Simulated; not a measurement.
Values are calculated unless marked as measured or tabulated.
All-electron atom: Cd21+ in [Ne] 3p6 3d9 4f2 (not the ground configuration). Code: a radial shooting solver on a logarithmic mesh with Libxc functionals. Model: scalar-relativistic Kohn-Sham, PBE, spin-unpolarised, spherical densities, finite nucleus; Fermi nuclear charge, rms radius 4.6087 fm.

Local quantities along the radius. ELF = 1/(1 + alpha^2) is the electron localisation function; alpha = (tau - tau_W)/tau_unif compares the Pauli kinetic energy density with that of the uniform gas. tau is taken from the large components.

```
   r/bohr * ELF (the largest magnitude, 0.999, reaches the edge; | marks zero)
 0.001511 |                                                      *
 0.001936 |                                                      *
 0.002461 |                                                      *
 0.003154 |                                                      *
 0.004042 |                                                      *
 0.005138 |                                                      *
 0.006584 |                                                      *
 0.008437 |                                                      *
  0.01073 |                                                      *
  0.01374 |                                                     *
  0.01761 |                                                    *
  0.02239 |                                                 *
  0.02869 |                                      *
  0.03677 |                       *
  0.04674 |                 *
   0.0599 |                       *
  0.07676 |                                   *
  0.09758 |                                        *
    0.125 |                                  *
   0.1602 |                    *
   0.2037 |                   *
    0.261 |                              *
   0.3345 |                                    *
   0.4252 |                              *
   0.5449 |          *
   0.6983 | *
   0.8877 |*
    1.138 *
    1.458 *
    1.853 *
    2.375 *
```

On this mesh the ELF has minima near r = 0.047, 0.18 bohr, which separate the shells, and maxima near 0.098 (0.74), 0.33 (0.68).

Cost: the calculation behind this took 2.8 s on one thread (processor not recorded).
